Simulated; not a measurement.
Results of a calculation; reference values are marked as such.
All-electron atom: Sm I in [Xe] 4f6 6s2. Code: a radial shooting solver on a logarithmic mesh with Libxc functionals. Model: Dirac Kohn-Sham, RPBE, spin-unpolarised, spherical densities, finite nucleus; open shells are shared between the two j in proportion to 2j + 1; Fermi nuclear charge, rms radius 5.0819 fm.

Spin-orbit splittings of the eigenvalues, e(l+1/2) - e(l-1/2), with zeta = 2 splitting/(2l+1) and mean radii in bohr:

shell  occ.  splitting (eV)  zeta (eV)  <r> j=l-1/2  <r> j=l+1/2
2p        6           602.8      401.9      0.08073      0.08736
3p        6           122.1      81.38       0.2442       0.2569
3d       10           26.51      10.60       0.2286       0.2326
4p        6           26.77      17.85       0.5932       0.6221
4d       10           4.783      1.913       0.6647       0.6750
4f        6          0.5398     0.1542        1.007        1.030
5p        6           3.518      2.345        1.594        1.690
5d        0          0.1771    0.07083        3.301        3.445
6p        0          0.1710     0.1140        5.944        6.298

Run time: the calculation behind this needed 0.23 s of wall time on one thread of Arm Neoverse N1. The host was shared with other jobs, which can slow a run.
